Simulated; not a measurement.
Program: an electronic-structure code.

The input (input.yaml):

```yaml
crystal:
  periodic: [false, false, false]
  atoms:
    - { symbol: Ga, position_ang: [-0.167204, -0.482025, -0.180118] }
    - { symbol: O, position_ang: [-0.52595, 0.368972, 1.356573] }
    - { symbol: H, position_ang: [-1.185639, 0.028593, 1.940955] }
    - { symbol: H, position_ang: [0.94445, 0.182089, -1.045491] }
    - { symbol: H, position_ang: [-0.996952, -1.776785, -0.479261] }
    - { symbol: Cl, position_ang: [0.903546, 3.082967, 2.251611] }
    - { symbol: H, position_ang: [0.29195, 1.98949, 1.95263] }
basis:
  gaussian: { orbitals: def2-SVP }
hamiltonian:
  xc: hf
neb:
  order_check: false
  images: 9
  f_tol: 0.05
  max_iterations: 8
  spring: 50.0
  final_atoms:
    - { symbol: Ga, position_ang: [0.07772506, 0.43080481, -0.1380905] }
    - { symbol: O, position_ang: [-0.13321441, 0.08172215, 1.99460239] }
    - { symbol: H, position_ang: [-0.9292701, -0.32460326, 2.3111633] }
    - { symbol: H, position_ang: [1.47347765, -0.20788845, -0.43659153] }
    - { symbol: H, position_ang: [-1.31984499, -0.12114739, -0.59345318] }
    - { symbol: Cl, position_ang: [0.12851285, 2.62300265, 0.21046163] }
    - { symbol: H, position_ang: [-0.03318506, 0.9114105, 2.44880688] }
  initial_path: idpp
  optimiser: quickmin
```

Command:

```bash
$ dft run input.yaml --threads 1 --pin off --max-ram 2048MiB --backend cpu --events-out ev --progress --plain --runs-dir out
```

Problem. What does the program answer?

Solution. The input was rejected before any iteration.

```
Error: YAML parse error: error: line 30 column 14: unknown variant `quickmin`, expected one of quadratic_models, fire, lbfgs
  --> <input>:30:14
   |
28 |     - { symbol: H, position_ang: [-0.03318506, 0.9114105, 2.44880688] }
29 |   initial_path: idpp
30 |   optimiser: quickmin
   |              ^ unknown variant `quickmin`, expected one of quadratic_models, fire, lbfgs
```

Timing: the run behind this (7 atoms in its input) lasted 0.02 s of wall time on one thread of Arm Neoverse V2. The host was shared with other jobs. The program was a development build.
